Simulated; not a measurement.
All-electron atom: U II in [Rn] 5f4 7p1 (not the ground configuration). Calculated with a radial shooting solver on a logarithmic mesh with Libxc functionals: scalar-relativistic Kohn-Sham, LDA (Slater exchange, Perdew-Wang correlation), spin-polarised, spherical densities, point nucleus; open shells are filled with parallel spins first (spin-orbit coupling, left out, can overturn this in heavy ions).

Radial electron density D(r) = 4 pi r^2 rho(r):

```
   r/bohr * D(r) (the largest magnitude, 179, reaches the edge; | marks zero)
 0.002816 |                     *
 0.003305 |                         *
  0.00391 |                             *
 0.004588 |                                *
 0.005428 |                                   *
 0.006369 |                                      *
 0.007534 |                                       *
 0.008842 |                                        *
  0.01046 |                                       *
  0.01227 |                                     *
  0.01452 |                                    *
  0.01704 |                                   *
  0.02016 |                                    *
  0.02365 |                                       *
  0.02798 |                                            *
  0.03283 |                                                  *
  0.03884 |                                                      *
  0.04558 |                                                      *
  0.05392 |                                                  *
  0.06327 |                                             *
  0.07485 |                                           *
  0.08784 |                                             *
   0.1039 |                                                  *
   0.1219 |                                                    *
   0.1442 |                                               *
   0.1693 |                                      *
   0.2002 |                                *
    0.235 |                                 *
    0.278 |                                     *
   0.3262 |                                    *
   0.3859 |                           *
   0.4528 |                  *
   0.5357 |             *
   0.6286 |           *
   0.7436 |          *
   0.8726 |        *
    1.032 |     *
    1.211 |    *
    1.433 |  *
    1.682 |  *
    1.989 | *
    2.334 |*
    2.761 *
     3.24 *
    3.833 *
    4.498 *
    5.321 *
    6.245 *
    7.387 *
    8.669 *
    10.25 *
    12.03 *
```

D(r) has 4 maxima, at r = 0.00856, 0.0424, 0.118, 0.292 bohr, and minima at 0.0173, 0.0748, 0.208 bohr, inside which lie 1.84, 10.85, 30.07 electrons.

The calculation behind this took 0.41 s of wall time on one thread (processor not recorded).
